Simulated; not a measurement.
The lawrencium ion Lr96+, configuration [He] 2s2 2p3.

Calculated with a radial shooting solver on a logarithmic mesh with Libxc functionals: scalar-relativistic Kohn-Sham, LDA (Slater exchange, VWN5 correlation), spin-polarised, spherical densities, finite nucleus; open shells are filled with parallel spins first (spin-orbit coupling, left out, can overturn this in heavy ions); Fermi nuclear charge, rms radius 5.95 fm (estimated from 0.836 A^(1/3) + 0.57 fm).

Energy parts (hartree):
total: -19833.8246
kinetic: 27623.3437
electron-nucleus: -48004.0596
Hartree: 697.6940
exchange-correlation: -150.8027

Orbitals (lengths in bohr, moments of r in powers of bohr):
| orbital | occ. | eigenvalue (hartree) | <r^4> |
|---|---|---|---|
| 1s up | 1 | -6114.364 | 1.036e-07 |
| 1s down | 1 | -6111.118 | 1.034e-07 |
| 2s up | 1 | -1529.561 | 0.00001213 |
| 2s down | 1 | -1524.160 | 0.00001220 |
| 2p up | 3 | -1302.306 | 0.00001201 |
| 2p down | 0 | -1296.392 | 0.00001212 |
| 3s up | 0 | -633.1968 | 0.0003201 |
| 3s down | 0 | -631.4921 | 0.0003228 |
| 3p up | 0 | -567.0301 | 0.0003741 |
| 3p down | 0 | -565.2973 | 0.0003780 |

The highest occupied level is 2p up at -35438 eV. Summed over all electrons, <r^2> = 0.01303 bohr^2, which gives a Langevin (diamagnetic) susceptibility term of -0.0103 x 10^-6 cm^3/mol. The electron density at the nucleus is 1.709e+07 e/bohr^3 (large components only). For comparison, the ionisation energy in NIST's Atomic Spectra Database is 33900 eV (theoretical). In exact Kohn-Sham theory the highest level is minus the ionisation energy, but local and semilocal functionals leave it too shallow, through self-interaction and a potential that decays too fast; potentials with the right tail come closer.

The run behind this needed 0.1 s of wall time on one thread (processor not recorded).
